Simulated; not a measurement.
Results of a calculation; reference values are marked as such.
Cf3+, configuration [Xe] 4f14 5d10 5f9 6p6 6f2 (not the ground configuration).

Level of theory: Dirac Kohn-Sham, LDA (Slater exchange, VWN5 correlation), spin-unpolarised, spherical densities, finite nucleus; open shells fill j = l - 1/2 first; Fermi nuclear charge, rms radius 5.84 fm (estimated from 0.836 A^(1/3) + 0.57 fm) (a radial shooting solver on a logarithmic mesh with Libxc functionals).

Energy parts (eV):
part                       energy
total                  -899392.31
kinetic                1141061.67
electron-nucleus      -2354592.34
Hartree                 328319.94
exchange-correlation    -14181.58

Orbitals (lengths in bohr, moments of r in powers of bohr; <r^-3> diverges for s and p1/2):
orbital  occ.  eigenvalue (eV)  <r^-3>  small-component weight
1s1/2       2        -135058.4       -                1.48e-01
2s1/2       2        -25889.43       -                3.53e-02
2p1/2       2        -25064.24       -                3.55e-02
2p3/2       4        -19803.77   44550                2.92e-02
3s1/2       2        -6699.178       -                1.22e-02
3p1/2       2        -6313.002       -                1.22e-02
3p3/2       4        -5081.098   11360                1.03e-02
3d3/2       4        -4466.704    2036                1.02e-02
3d5/2       6        -4226.140    1506                9.79e-03
4s1/2       2        -1800.989       -                4.55e-03
4p1/2       2        -1621.822       -                4.46e-03
4p3/2       4        -1290.258    3103                3.73e-03
4d3/2       4        -1004.949   529.8                3.52e-03
4d5/2       6        -945.4140   380.2                3.35e-03
4f5/2       6        -569.1066   97.60                3.01e-03
4f7/2       8        -552.7874   90.53                2.94e-03
5s1/2       2        -446.3899       -                1.56e-03
5p1/2       2        -373.0100       -                1.46e-03
5p3/2       4        -288.1224   790.2                1.19e-03
5d3/2       4        -180.1209   115.1                9.82e-04
5d5/2       6        -167.4507   81.10                9.23e-04
5f5/2       6         -49.5965   11.71                5.18e-04
5f7/2       3         -47.7260   10.63                4.97e-04
6s1/2       0         -99.5563       -                4.04e-04
6p1/2       2         -76.6278       -                3.38e-04
6p3/2       4         -61.1516   140.1                2.59e-04
6d3/2       0         -33.8587   13.96                1.54e-04
6d5/2       0         -32.3363   9.770                1.43e-04
6f5/2       2         -13.2291  0.7188                4.54e-05
6f7/2       0         -13.1136  0.6804                4.50e-05
7p1/2       0         -24.4827       -                7.63e-05
7p3/2       0         -21.4258   28.87                6.28e-05
7f5/2       0          -7.1187  0.3453                2.32e-05
7f7/2       0          -7.0629  0.3264                2.30e-05

The highest occupied level is 6f5/2 at -13.229 eV. The configuration is held as typed, so some empty levels lie below it. Summed over all electrons, <r^2> = 76.74 bohr^2, which gives a Langevin (diamagnetic) susceptibility term of -60.8 x 10^-6 cm^3/mol. The electron density at the nucleus is 1.022e+07 e/bohr^3.

Run time: the run behind this needed 0.29 s (wall time) on one thread (processor not recorded).
